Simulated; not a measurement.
A set of 12 reactions (substitution), with CCSD(T)/CBS values in kJ/mol:

```json
{"reaction": "`CC(C)(C)C(C)(C)C` + `C[Si](O)(O)F` → `CO[Si](C)(O)F` + `CC(C)C(C)(C)C`", "ΔE": "57.5"}
{"reaction": "`C=C(O)Cl` + `FCS` → `C=C(O)SCF` + HCl", "ΔE": "-35.3"}
{"reaction": "`CC[Si](N)(N)Cl` + `CC[O][Zr]([OH])([OH])[O]CC` → `CC[O][Zr]([OH])([O]CC)[O]CC` + `N[SiH](N)Cl`", "ΔE": "73.0"}
{"reaction": "`N=CC1CO1` + HI → `IC1CO1` + `C=N`", "ΔE": "38.9"}
{"reaction": "`C[Se]C#N` + `C=N` → `C=NC#N` + `C[SeH]`", "ΔE": "22.7"}
{"reaction": "`CN([SiH3])CF` + `OC1N[SiH2]1` → `CN1[SiH2]C1O` + `FCN[SiH3]`", "ΔE": "-10.7"}
{"reaction": "`CC1=CC(C(F)(F)F)=[O+][Ti-]([Cl])([Cl])([Cl])[O]1` + `[OH][Ti]([OH])([OH])[Cl]` → `CC1=CC(C(F)(F)F)=[O+][Ti-]([OH])([OH])([Cl])[O]1` + `[OH][Ti]([Cl])([Cl])[Cl]`", "ΔE": "-16.1"}
{"reaction": "`C[O][Zn][O]C` + `OC(F)[TeH]` → `COC(F)[TeH]` + `C[O][Zn][OH]`", "ΔE": "-19.7"}
{"reaction": "`[CH3][Ga]([NH2])[CH2]F` + `CNBO` → `CNBOCF` + `[CH3][GaH][NH2]`", "ΔE": "25.6"}
{"reaction": "`C=CC=CC=N` + `[OH][AlH2]` → `N=C[O][AlH2]` + `C=CC=C`", "ΔE": "31.8"}
{"reaction": "`CCC(=N)[SiH3]` + HCl → `N=C([SiH3])Cl` + `CC`", "ΔE": "0.5"}
{"reaction": "`OCS` + CH₃NH₂ → `CNCO` + H₂S", "ΔE": "-15.4"}
```

Isolated molecules relaxed with PBE0-D4/def2-TZVP; ΔE leaves out vibrations. CBS: MP2 limit from def2 TZ/QZ plus the TZ coupled-cluster correction, frozen cores. This one scheme is used for every species. Functionals use def2-TZVPP. B3LYP here is the variant with VWN-RPA as its local correlation; programs differ in this. Elements past krypton have def2 core potentials. For Ga, I, Se, Te, Ti, Zr outer-core shells are correlated without core-valence functions, which leaves a few kJ/mol of doubt a bond. Scalar relativity is left out up to krypton. Each species was taken in one conformer, which may not be the lowest.

(1) Give the mean, mean absolute and largest difference (level minus CCSD(T)/CBS, kJ/mol) for: PBE0-D4, B3LYP-D4, ωB97X-V, B2PLYP, PBE, PBE0, MP2/def2-TZVPP, SCS-MP2/def2-TZVPP, CCSD/def2-TZVPP, CCSD(T)/def2-TZVPP, HF/def2-QZVPP, MP2/def2-QZVPP, HF/CBS(def2), CCSD/CBS(def2). (Best estimate.)

The largest T1 diagnostic in the set is 0.024, for `[OH][Ti]([Cl])([Cl])[Cl]` (customary mark 0.02).

CCSD(T)/CBS is a level of theory with its own doubt, and the functionals carry their triple-zeta basis error, so these figures describe this set and don't rank the functionals.

## Answers

(1) The calculation gave: 
| level | mean | mean absolute | largest |
| --- | --- | --- | --- |
| PBE0-D4 | -1.8 | 4.9 | -13.8 |
| B3LYP-D4 | -3.9 | 5.9 | -15.9 |
| ωB97X-V | -2.8 | 5.3 | -10.2 |
| B2PLYP | -3.4 | 5.5 | -13.7 |
| PBE | -4.1 | 7.6 | -19.5 |
| PBE0 | -2.6 | 6.6 | -15.0 |
| MP2/def2-TZVPP | 0.7 | 2.4 | 8.3 |
| SCS-MP2/def2-TZVPP | -1.2 | 2.5 | -6.1 |
| CCSD/def2-TZVPP | -1.0 | 3.7 | 7.0 |
| CCSD(T)/def2-TZVPP | -1.2 | 2.5 | -5.8 |
| HF/def2-QZVPP | -5.8 | 12.2 | -33.1 |
| MP2/def2-QZVPP | 1.3 | 3.1 | 8.5 |
| HF/CBS(def2) | -5.8 | 12.2 | -33.1 |
| CCSD/CBS(def2) | 0.2 | 1.4 | -3.9 |

Wall-clock times of runs on species here (2 to 27 atoms): PBE0-D4/def2-TZVPP single point (46 runs), 0.2 to 14 s each on 2 to 11 threads, plus one NVIDIA H100 GPU for 8 of the runs; B3LYP-D4/def2-TZVPP single point (46 runs), 0.25 to 15 s each on 2 to 11 threads, plus one NVIDIA H100 GPU for 8 of the runs; MP2/def2-QZVPP single point (37 runs), 3.9 to 56 s each on 2 to 11 threads, plus one NVIDIA H100 GPU for 8 of the runs; CCSD(T)/def2-QZVPP single point (7 runs), 0.95 s to 4.8 min each on 2 threads, plus one NVIDIA H100 GPU for one of the runs; CCSD(T)/def2-TZVPP single point (44 runs), 0.25 s to 6.1 min each on 2 to 11 threads, plus one NVIDIA H100 GPU for 9 of the runs; PBE0-D4/def2-TZVP vibrational analysis (32 runs), 1.5 s to 4.3 min each on 2 to 4 threads, plus one NVIDIA H100 GPU for one of the runs. They ran on various AMD EPYC, Arm Neoverse and Intel Xeon processors (where recorded). Some hosts and some GPUs were shared with other jobs. The program was a development build.
